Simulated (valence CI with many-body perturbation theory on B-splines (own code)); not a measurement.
Rg VII: calculated level list

Method: configuration interaction combined with many-body perturbation theory (CI+MBPT): five valence electrons over a frozen Dirac-Fock core [Rn] 5f14, a basis of 7 s, 7 p, 8 d, 6 f, 4 g, 1 h functions for each j, with the one-electron correlation potential Σ1 (screened to all orders), the two-electron term Σ2, the three-electron term Σ3, Breit, model QED; selected single and double excitations, second order for the rest, scaled by the run's own slope (own B-spline code, finite nucleus).

No measured spectrum was set against this ion. As an estimate, terms of the open shell hold to 2 to 4 % of their energy, and close levels can change places; different configurations can be misplaced against each other by 1,000 to 8,000 cm⁻¹. Among the levels kept, up to 1600 cm⁻¹ of a level comes from second order outside the variational space, and about a tenth of that is noise between levels of different J, which matters for small intervals. The start configuration was taken from a lighter ion of the sequence.

Levels 136 to 180 of 209, with energies above the lowest level, (6d3/2^4 6d5/2) J=5/2. "Leading %" is the weight of the configuration and term that name the level; weights of strongly mixed levels are sums over their largest components and can fall short. In the jj column 3d3/2^4 stands for four electrons in 3d with j = 3/2. Lifetimes count E1, E2, E3, M1 and M2 decay at the calculated energies, and are blank where another channel may lead or the interval is too uncertain; long ones can be off by a factor of two.

| No. | Configuration | Term | J | E (cm⁻¹) | Leading % | Lifetime | Leading jj | Second component |
| --- | --- | --- | --- | --- | --- | --- | --- | --- |
| 136 | 6d⁴7p | ²H° | 11/2 | 209930 | 40 | 151 ps | 6d3/2^2 6d5/2^2 7p1/2 (95 %) | 29 % 6d⁴7p ⁴G° |
| 137 | 6d³7s² | ²H | 11/2 | 210070 | 96 | 95.7 μs | 6d3/2 6d5/2^2 7s^2 (96 %) |  |
| 138 | 6d³7s7p | ⁶G° | 3/2 | 210180 | 42 | 998 ps | 6d3/2^3 7s 7p1/2 (65 %) | 25 % 6d³7s7p ⁴F° |
| 139 | 6d⁴7p | ⁴F° | 5/2 | 210880 | 10 | 272 ps | 6d3/2^2 6d5/2^2 7p1/2 (65 %) | 9 % 6d⁴7p ⁴G° |
| 140 | 6d⁴7p | ²F° | 7/2 | 211460 | 31 | 182 ps | 6d3/2^2 6d5/2^2 7p1/2 (91 %) | 18 % 6d⁴7p ⁴F° |
| 141 | 6d⁴7p | ²D° | 3/2 | 213150 | 18 | 63.9 ps | 6d3/2^4 7p3/2 (75 %) | 16 % 6d⁴7p ²P° |
| 142 | 6d⁴7p | ⁴G° | 5/2 | 214190 | 26 | 203 ps | 6d3/2^2 6d5/2^2 7p1/2 (82 %) | 9 % 6d⁴7p ²F° |
| 143 | 6d³7s² | ²D | 5/2 | 214570 | 35 | 4.18 μs | 6d3/2 6d5/2^2 7s^2 (71 %) | 32 % 6d³7s² ²F |
| 144 | 6d⁴7s | ²S | 1/2 | 216970 | 37 | 12.2 μs | 6d5/2^4 7s (57 %) | 18 % 6d⁴7s ²P |
| 145 | 6d³7s² | ²D | 5/2 | 219770 | 54 | 7.56 μs | 6d3/2 6d5/2^2 7s^2 (85 %) | 26 % 6d³7s² ²F |
| 146 | 6d⁴7p | ⁴P° | 3/2 | 220430 | 15 | 130 ps | 6d3/2^2 6d5/2^2 7p1/2 (69 %) | 12 % 6d⁴7p ⁴S° |
| 147 | 6d⁴7p | ⁴D° | 7/2 | 220700 | 26 | 183 ps | 6d3/2^2 6d5/2^2 7p1/2 (61 %) | 17 % 6d⁴7p ²F° |
| 148 | 6d³7s7p | ⁶G° | 5/2 | 220900 | 25 | 429 ps | 6d3/2^3 7s 7p1/2 (43 %) | 10 % 6d³7s7p ⁴F° |
| 149 | 6d³7s² | ²F | 7/2 | 221420 | 76 | 6.94 μs | 6d3/2 6d5/2^2 7s^2 (86 %) | 13 % 6d³7s² ²G |
| 150 | 6d³7s7p | ⁴D° | 1/2 | 221730 | 40 | 166 ps | 6d3/2^3 7s 7p1/2 (68 %) | 32 % 6d³7s7p ⁶F° |
| 151 | 6d⁴7p | ²G° | 9/2 | 222130 | 26 | 220 ps | 6d3/2^2 6d5/2^2 7p1/2 (71 %) | 17 % 6d⁴7p ⁴G° |
| 152 | 6d³7s7p | ⁶F° | 3/2 | 225360 | 15 | 150 ps | 6d3/2^3 7s 7p1/2 (40 %) | 14 % 6d³7s7p ⁴D° |
| 153 | 6d⁴7p | ⁴F° | 5/2 | 227440 | 17 | 220 ps | 6d3/2 6d5/2^3 7p1/2 (84 %) | 11 % 6d⁴7p ⁴P° |
| 154 | 6d⁴7p | ²F° | 7/2 | 228190 | 25 | 221 ps | 6d3/2 6d5/2^3 7p1/2 (60 %) | 12 % 6d⁴7p ²G° |
| 155 | 6d⁴7p | ⁴G° | 9/2 | 230280 | 18 | 271 ps | 6d3/2 6d5/2^3 7p1/2 (70 %) | 16 % 6d⁴7p ²H° |
| 156 | 6d⁴7p | ²F° | 5/2 | 230490 | 15 | 238 ps | 6d3/2^2 6d5/2^2 7p1/2 (62 %) | 14 % 6d⁴7p ²D° |
| 157 | 6d⁴7p | ⁴P° | 3/2 | 231520 | 11 | 152 ps | 6d3/2^2 6d5/2^2 7p1/2 (46 %) | 9 % 6d⁴7p ²P° |
| 158 | 6d⁴7p | ⁴D° | 1/2 | 231770 | 32 | 278 ps | 6d3/2 6d5/2^3 7p1/2 (66 %) | 18 % 6d⁴7p ²P° |
| 159 | 6d⁴7p | ⁴F° | 3/2 | 232530 | 38 | 281 ps | 6d3/2 6d5/2^3 7p1/2 (59 %) | 9 % 6d⁴7p ⁴D° |
| 160 | 6d⁴7p | ⁴G° | 7/2 | 232850 | 20 | 199 ps | 6d3/2 6d5/2^3 7p1/2 (86 %) | 15 % 6d⁴7p ⁴H° |
| 161 | 6d³7s² | ²D | 3/2 | 233550 | 51 | 5.35 μs | 6d3/2 6d5/2^2 7s^2 (67 %) | 34 % 6d³7s² ²P |
| 162 | 6d⁴7p | ⁶D° | 5/2 | 233780 | 17 | 117 ps | 6d3/2^3 6d5/2 7p3/2 (67 %) | 14 % 6d⁴7p ⁴D° |
| 163 | 6d⁴7p | ²H° | 11/2 | 233930 | 25 | 266 ps | 6d3/2 6d5/2^3 7p1/2 (90 %) | 15 % 6d⁴7p ⁴H° |
| 164 | 6d³7s² | ²G | 9/2 | 234410 | 54 | 29.1 μs | 6d5/2^3 7s^2 (92 %) | 27 % 6d³7s² ⁴F |
| 165 | 6d⁴7p | ⁶P° | 3/2 | 235380 | 30 | 62.7 ps | 6d3/2^3 6d5/2 7p3/2 (82 %) | 25 % 6d⁴7p ⁴F° |
| 166 | 6d⁴7p | ²P° | 1/2 | 236160 | 30 | 207 ps | 6d3/2 6d5/2^3 7p1/2 (41 %) | 28 % 6d⁴7p ⁴D° |
| 167 | 6d⁴7p | ⁴G° | 5/2 | 236400 | 14 | 175 ps | 6d3/2^2 6d5/2 7s 7p1/2 (34 %) | 7 % 6d³7s7p ⁶F° |
| 168 | 6d⁴7p | ⁴F° | 9/2 | 237050 | 31 | 163 ps | 6d3/2 6d5/2^3 7p1/2 (84 %) | 9 % 6d⁴7p ²G° |
| 169 | 6d⁴7p | ²K° | 13/2 | 237480 | 38 | 279 ps | 6d3/2 6d5/2^3 7p1/2 (94 %) | 15 % 6d⁴7p ²I° |
| 170 | 6d³7s7p | ⁶G° | 7/2 | 239040 | 42 | 484 ps | 6d3/2^2 6d5/2 7s 7p1/2 (73 %) | 8 % 6d³7s7p ⁴G° |
| 171 | 6d⁴7p | ⁴P° | 1/2 | 239050 | 27 | 77.1 ps | 6d3/2^3 6d5/2 7p3/2 (76 %) | 23 % 6d⁴7p ⁶D° |
| 172 | 6d⁴7p | ⁴G° | 5/2 | 239230 | 21 | 208 ps | 6d3/2 6d5/2^3 7p1/2 (49 %) | 15 % 6d⁴7p ⁴D° |
| 173 | 6d³7s7p | ⁶D° | 3/2 | 239870 | 17 | 164 ps | 6d3/2^2 6d5/2 7s 7p1/2 (46 %) | 8 % 6d⁴7p ⁴F° |
| 174 | 6d⁴7p | ⁴G° | 11/2 | 240600 | 27 | 168 ps | 6d3/2 6d5/2^3 7p1/2 (81 %) | 26 % 6d⁴7p ²H° |
| 175 | 6d³7s7p | ⁶D° | 1/2 | 241200 | 38 | 338 ps | 6d3/2^2 6d5/2 7s 7p1/2 (68 %) | 16 % 6d³7s7p ⁴P° |
| 176 | 6d⁴7p | ²G° | 7/2 | 242440 | 24 | 223 ps | 6d3/2 6d5/2^3 7p1/2 (57 %) | 11 % 6d⁴7p ⁴D° |
| 177 | 6d⁴7p | ²D° | 5/2 | 243600 | 20 | 155 ps | 6d3/2 6d5/2^3 7p1/2 (67 %) | 14 % 6d⁴7p ⁴D° |
| 178 | 6d⁴7p | ⁴F° | 3/2 | 243990 | 17 | 155 ps | 6d3/2 6d5/2^3 7p1/2 (50 %) | 12 % 6d⁴7p ²D° |
| 179 | 6d⁴7p | ⁴F° | 7/2 | 244470 | 25 | 107 ps | 6d3/2^3 6d5/2 7p3/2 (53 %) | 11 % 6d⁴7p ⁶D° |
| 180 | 6d⁴7p | ⁴G° | 11/2 | 245760 | 32 | 101 ps | 6d3/2^3 6d5/2 7p3/2 (80 %) | 26 % 6d⁴7p ²H° |

Where two levels of one J and parity lie close, their mixing, g and order are uncertain.

Run time: the calculation behind this took 16 min of wall time on one thread of Intel Xeon at 2.3 GHz. The host was shared with other jobs.
